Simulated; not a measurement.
The same redistribution along the group B, Al, In.

Isolated molecules relaxed with PBE0-D4/def2-TZVP; ΔE leaves out vibrations. CCSD(T)/CBS is the MP2 limit (def2-TZVPP, def2-QZVPP) plus CCSD(T) − MP2 in def2-TZVPP, frozen cores. Functionals use def2-TZVPP. def2 core potentials past Kr. For Br, In outer-core shells are correlated without core-valence functions, which leaves a few kJ/mol of doubt a bond. Scalar relativity is left out up to krypton. Each species was taken in one conformer, which may not be the lowest.

| reaction | ωB97X-V (eV) | PBE-D4 (eV) | CCSD(T)/CBS(def2) (eV) |
| --- | --- | --- | --- |
| `COBBr` + `[SiH3][SiH2]Br` → `BOC` + `[SiH3][SiH](Br)Br` | -0.10 | -0.10 | -0.12 |
| `C[O][AlH][Br]` + `[SiH3][SiH2]Br` → `C[O][AlH2]` + `[SiH3][SiH](Br)Br` | 0.81 | 0.74 | 0.81 |
| `C[O][InH][Br]` + `[SiH3][SiH2]Br` → `C[O][InH2]` + `[SiH3][SiH](Br)Br` | 0.51 | 0.44 | 0.53 |

Largest T1 diagnostic: 0.017, for `C[O][InH2]`.

Wall-clock times of runs on species here: PBE0-D4/def2-TZVP vibrational analysis (8 runs), 27 s to 3.1 min each. They ran on 2 to 4 threads of various Arm Neoverse and Intel Xeon processors (where recorded). Some shared hosts; development build.
